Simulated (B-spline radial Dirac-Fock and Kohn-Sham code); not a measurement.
**Core and valence levels of Rf**

System: the Rf atom in the configuration 1s2 2s2 2p6 3s2 3p6 3d10 4s2 4p6 4d10 4f14 5s2 5p6 5d10 5f14 6s2 6p6 6d4 (not the ground configuration); nuclear rms radius 5.9532 fm (A = 267).

Input file task.json (cfg lists n, l and occupation; rrms is the nuclear radius in fm):

```json
{"items": [{
  "Z": 104,
  "q": 0,
  "cfg": [[1, 0, 2], [2, 0, 2], [2, 1, 6], [3, 0, 2], [3, 1, 6], [3, 2, 10], [4, 0, 2], [4, 1, 6], [4, 2, 10], [4, 3, 14], [5, 0, 2], [5, 1, 6], [5, 2, 10], [5, 3, 14], [6, 0, 2], [6, 1, 6], [6, 2, 4]],
  "A": 267,
  "rrms": 5.9532,
  "do": ["binding"]
}]}
```

Run with: `python xray_run.py task.json out`

These are calculated numbers from a B-spline atomic structure program; the model is Dirac-Fock ΔSCF + Breit + QED. Correlation energy is missing from these numbers. Energies are counted from the vacuum level.

All terms are in eV, carry their sign (relaxation lowers the binding energy) and add up to the binding energy; ⟨r⟩ is the mean radius of the orbital in the initial state.

```
  subshell  −ε (Koopmans)  relaxation    Breit  self-energy  vacuum polarisation  binding energy  ⟨r⟩ (bohr)
    K (1s)       158069.5     -123.04  -744.64      -574.89               175.09        156802.0       0.011
   L1 (2s)        31225.8      -75.41   -99.19      -103.19                31.11         30979.1       0.046
L2 (2p1/2)        30233.0      -82.38  -164.90       -16.58                 5.82         29975.0       0.037
L3 (2p3/2)        23035.2      -73.16   -77.96        -9.60                -0.84         22873.7       0.049
   M1 (3s)         8277.6      -45.70   -20.77       -24.21                 7.45          8194.4       0.121
M2 (3p1/2)         7818.9      -47.72   -34.72        -4.60                 1.56          7733.4       0.113
M3 (3p3/2)         6094.3      -42.61   -15.36        -2.74                -0.26          6033.4       0.134
M4 (3d3/2)         5391.2      -46.88   -14.58         1.29                -0.30          5330.7       0.115
M5 (3d5/2)         5072.9      -45.33    -9.71         0.53                -0.27          5018.1       0.121
   N1 (4s)         2306.5      -24.94    -5.18        -6.76                 2.10          2271.7       0.261
N2 (4p1/2)         2089.7      -25.29    -8.75        -1.18                 0.43          2054.9       0.258
N3 (4p3/2)         1608.3      -22.57    -3.28        -0.69                -0.09          1581.7       0.297
N4 (4d3/2)         1270.2      -23.13    -2.73         0.38                -0.09          1244.6       0.290
N5 (4d5/2)         1186.4      -22.39    -1.49         0.18                -0.08          1162.6       0.301
N6 (4f5/2)          741.4      -23.76    -0.38         0.37                -0.07           717.6       0.282
N7 (4f7/2)          717.9      -23.36     0.18         0.28                -0.07           694.9       0.287
   O1 (5s)          564.2      -12.97    -1.29        -1.87                 0.58           548.7       0.530
O2 (5p1/2)          470.7      -12.64    -2.13        -0.30                 0.11           455.7       0.544
O3 (5p3/2)          343.1      -10.92    -0.65        -0.16                -0.03           331.3       0.624
O4 (5d3/2)          204.9      -10.05    -0.41         0.10                -0.02           194.5       0.677
O5 (5d5/2)          185.6       -9.56    -0.14         0.05                -0.02           176.0       0.704
O6 (5f5/2)          27.67       -7.29     0.10         0.06                -0.01           20.52       0.920
O7 (5f7/2)          24.42       -7.01     0.17         0.04                -0.01           17.61       0.949
   P1 (6s)          89.16       -5.04    -0.24        -0.40                 0.13           83.60       1.163
P2 (6p1/2)          57.82       -4.46    -0.35        -0.06                 0.02           52.97       1.272
P3 (6p3/2)          35.30       -3.30    -0.07        -0.02                 0.00           31.91       1.547
 P4,5 (6d)           4.11       -1.01     0.00         0.00                 0.00            3.10       3.166
```

For the deepest level, K (1s), the Breit terms make up -0.475 % of the binding energy, QED -0.255 % and orbital relaxation -0.078 %.
